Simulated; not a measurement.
Someone proposes this structure and relaxes it. [GaH3]+ (intended: bonds Ga1–H2, Ga1–H3, Ga1–H4), every atom displaced at random, sigma 0.20 A.

```xyz
4

Ga     0.0674     0.0695     0.0548
H      0.8137    -0.2252     1.3139
H     -0.5646     1.1483    -0.0329
H     -0.3165    -0.9926    -1.3358
```
Charge +1, spin multiplicity 2.

Where does a relaxation with Hartree-Fock/def2-TZVP, unrestricted as run take it?

After 9 energy evaluations the energy has fallen by 50.4 kcal/mol and it ends as a complex of GaH2 + H (closest contact Ga1···H4 2.4 Å, total charge +1). Against the start: No longer counted as bonds: Ga1–H4 (1.79 → 2.44 Å). The end point (C2v): minimum.

Final geometry:
```xyz
4

Ga     0.0681     0.3804     0.4229
H      0.9517    -0.5662     1.2312
H     -0.7979     1.4255    -0.2759
H     -0.2219    -1.2397    -1.3782
```

At the end point <S²> = 0.75. Which piece holds the charge and spin is not read from the run. Bonds are judged by distance (1.2 times the sum of covalent radii, 1.32 for bridging hydrogen, 1.5 where pieces are held stiffly; atoms across a flat four-ring of two O, N, S or halogen bridges, and doubly bridged s-block atoms, are not joined).
